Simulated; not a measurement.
Values are calculated unless marked as measured or tabulated.
Rn35+, 51 electrons, occupied as [Kr] 4d10 4f5. Level of theory: scalar-relativistic Kohn-Sham, SCAN, spin-polarised, spherical densities, finite nucleus; open shells are filled with parallel spins first (spin-orbit coupling, left out, can overturn this in heavy ions); meta-GGA in the generalised Kohn-Sham scheme; Fermi nuclear charge, rms radius 5.6915 fm (a radial shooting solver on a logarithmic mesh with Libxc functionals). Some entries of the table are withheld. Estimate them.

orbital,occ.,eigenvalue (eV),<1/r> (bohr^-1),<r^2> (bohr^2)
1s down,1,-99983.53,109.2,0.0003153
1s up,1,-99983.50,109.2,0.0003153
2s up,1,-19316.46,25.73,0.004749
2s down,1,-19315.95,25.73,0.004748
2p up,3,-16580.36,22.18,0.004118
2p down,3,-16579.94,22.18,0.004118
3s up,1,-5736.591,9.559,0.03023
3s down,1,-5728.490,9.574,0.03016
3p up,3,-4957.635,8.544,0.03165
3p down,3,-4948.802,8.559,0.03156
3d up,5,-4212.653,(1),0.02624
3d down,5,-4205.420,(2),0.02615
4s up,1,-2271.412,4.332,0.1317
4s down,1,-2258.621,4.317,0.1322
4p up,3,(3),3.928,0.1468
4p down,3,(4),3.913,0.1474
4d up,5,-1709.786,3.623,0.1526
4d down,5,-1697.301,3.608,0.1535
4f up,5,-1413.180,3.357,0.1368

Answer. 
(1) 3d up <1/r> (bohr^-1): 7.972
(2) 3d down <1/r> (bohr^-1): 7.984
(3) 4p up eigenvalue (eV): -2000.337
(4) 4p down eigenvalue (eV): -1988.286

Run time: the calculation behind this took 0.22 s of wall time on one thread (processor not recorded).
